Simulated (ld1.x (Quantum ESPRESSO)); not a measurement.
Gd (Z = 64): TM pseudisation with LDA (PZ), scalar-relativistic reference atom.

gadolinium (Gd), norm-conserving Troullier–Martins (Kleinman–Bylander form), made with ld1.x (Quantum ESPRESSO) 7.5 (LDA (PZ), scalar-relativistic). Core [Kr] 4d10, reference 4f7 5s2 5p6 5d1 6s0 6p0 (charge +2). Waves: 5s (bound): rc 1.55 bohr; 5p (bound): rc 2.25 bohr; 5d (bound): rc 2.90 bohr; 4f (bound): rc 0.85 bohr. Local part: the f channel. Core correction: none.

All-electron outer shells of the reference configuration (LDA (PZ), scalar-relativistic, ld1.x):

```tsv
shell	level (eV)	outermost node (bohr)	outermost maximum (bohr)
4p	-289.71	0.29	0.54
4d	-161.48	0.27	0.56
5s	-63.76	0.65	1.20
5p	-41.18	0.70	1.35
4f	-22.79	–	0.56
5d	-15.41	0.79	1.90
6s	-15.21	1.58	3.02
6p	-10.73	1.87	3.68
```

Question: Does the generator finish with these settings?

Answer: Yes, a potential is produced.

Question: Estimate the cutoffs (Ry, on a coarse ladder) from which the occupation-weighted sum of valence levels, in a spherical-Bessel basis at the reference potential, stays within 10 and 1 mRy of its value at 400 Ry.

Answer: over 300 Ry and over 300 Ry.

Question: What does a ghost test show?

Answer: Ghost states, extra bound levels that the all-electron valence spectrum of the same l lacks: s at -1221.2 eV, p at -709.8 eV, d at -333.7 eV, s at -177.6 eV. A true bound ghost makes a file unfit for plane-wave use.

Question: Which valence shell sets the plane-wave cutoff?

Answer: 4f: its level needs over 300 Ry to come within 1 mRy, against 70 Ry for 5s.

Its largest configuration-test error is -126 meV (4f8 5s2 5p6 5d0 6s1 6p0). 4 of 9 tests not solved or not reliable. Not counted: 4f7 5s2 5p6 5d1 6s2 6p0 (spin-polarised) (solver errors, printed error -2565 eV); 4f7 5s2 5p6 5d1 6s0 6p2 (solver errors, printed error -22.0 eV); 4f7 5s2 5p6 5d1 6s0 6p0 (spin-polarised) (solver errors, printed error +15.6 eV); 1 more.

Run time: the calculation behind this took 4.3 s of wall time on one thread (processor not recorded).
